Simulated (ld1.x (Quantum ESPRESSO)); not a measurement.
## PBEsol PAW dataset for iodine, scalar-relativistic all-electron reference.

- Element: iodine
- Generator: ld1.x (Quantum ESPRESSO) 7.5
- Type: PAW
- Functional: PBEsol
- Relativity: scalar-relativistic
- Frozen core: [Kr] 4d10
- Valence charge: 7
- Reference configuration: 5s2 5p3.5 (charge +1.5)
- Partial waves: 5s (bound): rcut 1.20, rcutus 1.55 bohr; 5s channel at 0.35 Ry: rcut 1.20, rcutus 1.55 bohr; 5p (bound): rcut 2.15, rcutus 2.35 bohr; 5p channel at 0.15 Ry: rcut 2.15, rcutus 2.35 bohr; 5d channel at 0.4 Ry: rcut 1.90, rcutus 2.25 bohr
- Local potential: all-electron potential smoothed inside 1.90 bohr (lloc = -1)
- Core correction: Bessel-smoothed model core, default radius (core density twice the valence density)
- Augmentation charge: PSQ, inside the norm-conserving radii

All-electron outer shells of the reference configuration (PBEsol, scalar-relativistic, ld1.x):

```json
{"shell": "5s", "level (eV)": "-31.09", "outermost node (bohr)": "0.88", "outermost maximum (bohr)": "1.68"}
{"shell": "5p", "level (eV)": "-19.86", "outermost node (bohr)": "0.96", "outermost maximum (bohr)": "1.95"}
```

Question: Is a potential produced?

Answer: No. ld1.x (Quantum ESPRESSO) 7.5 stopped with "run_pseudo: Errors in PS-KS equation": the pseudo-atom solver did not find the valence states with the expected number of nodes, which is the usual sign of a ghost state. Before that it printed "Warning: n=1, l=0 expected 0 nodes, found 1".

Time and hardware: the run behind this lasted 0.43 s of wall time on one thread (processor not recorded).
